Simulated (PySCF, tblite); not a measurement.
Isomers of C5H12O2Si, one GFN2-xTB conformer each. Single-point energies are computed at PBE0/pcSseg-1 (PySCF, gas phase, no added dispersion term), electronic only.

**Question.** Rank them by PBE0/pcSseg-1 energy, lowest first (kJ/mol).
A. `[CH3:1][CH2:2][CH2:3][CH2:4][C:5](=[O:6])[O:7][SiH3:8]` with C1–C2–C3–C4 180°, C2–C3–C4–C5 180°, C3–C4–C5–O6 0°, C4–C5–O7–Si8 180°
B. `[CH3:1][CH2:2][C:3]1([SiH:4]([OH:5])[OH:6])[CH2:7][CH2:8]1` with C1–C2–C3–Si4 68°, C2–C3–Si4–O5 -64°, C3–Si4–O5–H -142°, C3–Si4–O6–H -54°
C. `[CH3:1][CH:2]([CH3:3])[CH2:4][C:5](=[O:6])[O:7][SiH3:8]` with C1–C2–C4–C5 168°, C2–C4–C5–O6 -19°, C4–C5–O7–Si8 178°
D. `[CH3:1][CH2:2][O:3][C@@H:4]1[CH2:5][CH2:6][SiH2:7][O:8]1` with C1–C2–O3–C4 -177°, C2–O3–C4–C5 -178°, O3–C4–C5–C6 -79°, C4–C5–C6–Si7 -30°, C5–C6–Si7–O8 11°, C6–Si7–O8–C4 14°
E. `[CH3:1][CH2:2][SiH:3]1[O:4][CH2:5][CH2:6][CH2:7][O:8]1` with C1–C2–Si3–O4 59°, C2–Si3–O4–C5 -146°, Si3–O4–C5–C6 46°, O4–C5–C6–C7 -61°, C5–C6–C7–O8 61°
F. `[CH3:1][CH2:2][CH2:3][O:4][C@H:5]1[CH2:6][O:7][SiH2:8]1` with C1–C2–C3–O4 65°, C2–C3–O4–C5 74°, C3–O4–C5–C6 168°
G. `[CH3:1][O:2][SiH2:3][O:4][CH2:5][CH:6]1[CH2:7][CH2:8]1` with C1–O2–Si3–O4 -178°, O2–Si3–O4–C5 -179°, Si3–O4–C5–C6 86°, O4–C5–C6–C7 87°
H. `[CH3:1][O:2][C@@H:3]1[C@H:4]([SiH3:5])[C@@H:6]1[CH2:7][OH:8]` with C1–O2–C3–C4 -89°, C4–C6–C7–O8 -135°, C6–C7–O8–H 59°
I. `[CH3:1][O:2][SiH:3]([O:4][CH3:5])[CH:6]1[CH2:7][CH2:8]1` with C1–O2–Si3–O4 -52°, O2–Si3–O4–C5 -175°, O2–Si3–C6–C7 -59°
J. `[CH3:1][CH2:2]/[CH:3]=[CH:4]\[CH2:5][O:6][SiH2:7][OH:8]` with C1–C2–C3–C4 -99°, C3–C4–C5–O6 172°, C4–C5–O6–Si7 -160°, C5–O6–Si7–O8 180°, O6–Si7–O8–H -20°

**Answer.** E (0.0), B (24.4), C (71.5), A (74.8), J (102.9), I (120.8), D (121.9), G (167.0), F (262.0), H (361.4).

As drawn, the lowest has an Si–O bond, which the highest lacks; the highest has a three-membered ring and an O–H bond, which the lowest lacks. Neighbours about 10 kJ/mol apart or less (CC(C)CC(=O)O[SiH3] and CCCCC(=O)O[SiH3]; CO[SiH](OC)C1CC1 and CCO[C@@H]1CC[SiH2]O1) can change places with a better method, another conformer or zero-point energy. GFN2-xTB itself gives, in the same order: 0.0, 52.7, 45.4, 52.6, 57.1, 109.7, 101.9, 58.2, 211.7, 352.0. Both levels put the same isomer lowest; measured from each level's own lowest isomer, the values differ by up to 108.8 kJ/mol (CO[SiH2]OCC1CC1: 58.2 against 167.0).

**Question.** Which frontier levels, dipoles and rotational constants go with these structures?

**Answer.** 
```csv
SMILES,"HOMO (eV, PBE0/pcSseg-1)",LUMO (eV),dipole (D),"A, B, C (MHz)"
CC[SiH]1OCCCO1,-7.63,1.26,1.61,"2773, 1298, 1187"
CCC1([SiH](O)O)CC1,-7.68,0.86,1.45,"2156, 1515, 1051"
CC(C)CC(=O)O[SiH3],-8.15,0.08,1.51,"4648, 733.5, 699.2"
CCCCC(=O)O[SiH3],-8.12,0.15,1.68,"7362, 557.8, 528.5"
CC/C=C\CO[SiH2]O,-7.16,0.26,2.08,"5048, 558.2, 529.6"
CO[SiH](OC)C1CC1,-7.63,1.29,1.11,"1977, 1365, 909.6"
CCO[C@@H]1CC[SiH2]O1,-7.73,0.65,0.50,"3118, 1099, 996.5"
CO[SiH2]OCC1CC1,-7.89,0.71,1.39,"5800, 652.7, 631.4"
CCCO[C@H]1CO[SiH2]1,-6.81,-0.20,2.42,"3098, 1059, 892.1"
CO[C@@H]1[C@H]([SiH3])[C@@H]1CO,-7.46,0.96,2.83,"1865, 1447, 1034"
```

**Question.** What happens when harmonic zero-point energies from GFN2-xTB frequencies are added?

**Answer.** 
```tsv
SMILES	ZPE (kJ/mol)	electronic (kJ/mol)	with ZPE (kJ/mol)
CC[SiH]1OCCCO1	436.5	0.0	0.0
CCC1([SiH](O)O)CC1	427.4	24.4	15.3
CC(C)CC(=O)O[SiH3]	416.2	71.5	51.2
CCCCC(=O)O[SiH3]	416.7	74.8	55.0
CC/C=C\CO[SiH2]O	417.9	102.9	84.3
CO[SiH](OC)C1CC1	426.1	120.8	110.4
CCO[C@@H]1CC[SiH2]O1	427.0	121.9	112.4
CO[SiH2]OCC1CC1	423.7	167.0	154.2
CCCO[C@H]1CO[SiH2]1	426.1	262.0	251.6
CO[C@@H]1[C@H]([SiH3])[C@@H]1CO	413.9	361.4	338.8
```

The zero-point energies span 22.6 kJ/mol. The order is unchanged.

Wall-clock times with 20 atoms in the input: PBE0/pcSseg-1 NMR shielding in PySCF (10 runs), 35 s to 2.7 min each. They ran on one thread of various Arm Neoverse and Intel Xeon processors. The hosts were shared, so the times are rough.
